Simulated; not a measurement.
One change: `C=[C](C)[GeH3]` becomes `C=C(C)S[SiH3]`.

PBE0-D4/def2-TZVP geometries, multiplicity 1. Each molecule was computed in one conformer, which needn't be the lowest.

Scalar relativity is left out up to krypton.

```
                                        property  `C=[C](C)[GeH3]`
         HOMO–LUMO gap (ωB97M-V/def2-TZVPP) / eV             11.79
               LUMO energy (PBE/def2-TZVPP) / eV             -1.06
           HOMO–LUMO gap (B3LYP/def2-TZVPP) / eV              7.04
size of the dipole moment (B3LYP/def2-TZVPP) / D              0.70
              HOMO energy (PBE0/def2-TZVPP) / eV             -7.54
           LUMO energy (ωB97M-V/def2-TZVPP) / eV              2.03
```

Task: What does the change do to each property? (An estimate is asked.)

Result: The calculation gave: 
| property | `C=C(C)S[SiH3]` | shift |
| --- | --- | --- |
| HOMO–LUMO gap (ωB97M-V/def2-TZVPP) / eV | 10.83 | -0.96 |
| LUMO energy (PBE/def2-TZVPP) / eV | -1.38 | -0.32 |
| HOMO–LUMO gap (B3LYP/def2-TZVPP) / eV | 6.20 | -0.84 |
| size of the dipole moment (B3LYP/def2-TZVPP) / D | 1.36 | 0.66 |
| HOMO energy (PBE0/def2-TZVPP) / eV | -7.04 | 0.50 |
| LUMO energy (ωB97M-V/def2-TZVPP) / eV | 1.60 | -0.43 |

With PBE0 the HOMO rises by 0.50 eV and the LUMO falls by 0.35 eV, so the gap narrows by about 0.85 eV. PBE moves the HOMO by 0.58 eV and ωB97M-V by 0.53 eV. Dipoles are sizes alone; their direction can turn.

Positive LUMOs are unbound, so they and the gaps depend on the basis.

B3LYP here is the variant with VWN-RPA as its local correlation; programs differ in this.

Wall times of runs on species here (12 to 13 atoms): PBE0-D4/def2-TZVPP single point (2 runs), 2.5 to 4.5 s each; B97M-V/def2-TZVPP single point, 6 s; wB97M-V/def2-TZVPP single point (2 runs), 8.5 to 17 s each; PBE0-D4/def2-TZVP relaxation (2 runs), 20 s to 1.7 min each; PBE0-D4/def2-TZVP vibrational analysis, 2.3 min. They ran on 4 threads of AMD EPYC 7B13 or Arm Neoverse V1. The hosts were shared, and the program was a development build.
